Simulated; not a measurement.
Coupled-cluster diagnostics for [Cu(CN)2]- (CuC₂N₂⁻).

Geometry of the singlet (r2SCAN-D4/def2-SVPD):

Cartesian coordinates in Å:
```
Cu 0.004 0.000 0.000
C -0.188 0.022 -1.852
N -0.315 0.032 -3.018
C 0.192 -0.021 1.852
N 0.308 -0.033 3.019
```

Correlated methods freeze 13 core orbitals.

(1) Estimate the CCSD(T) correlation energy, the shares of MP2 and (T), T1 and the reference's ⟨S²⟩ for: charge -1, singlet, own geometry in def2-TZVPPD; and the rough time on 4 threads of Arm Neoverse V2 on a shared host.

Results:

(1) 
| state | basis | correlation (eV) | MP2 share (%) | (T) share (%) | T1 | ⟨S²⟩ (pure) | wall time |
| --- | --- | --- | --- | --- | --- | --- | --- |
| charge -1, singlet, own geometry | def2-TZVPPD | -32.917 | 101.9 | 5.3 | 0.023 | 0.00 (0.00) | 78 s |
Customary marks for T1 are 0.02 (closed shells), 0.045 (open shells) and about 0.05 (3d metals). T1 exceeds 0.02 in 1 of 1 rows and 0.045 in 0; the higher it lies, the less the single-reference result can be trusted.
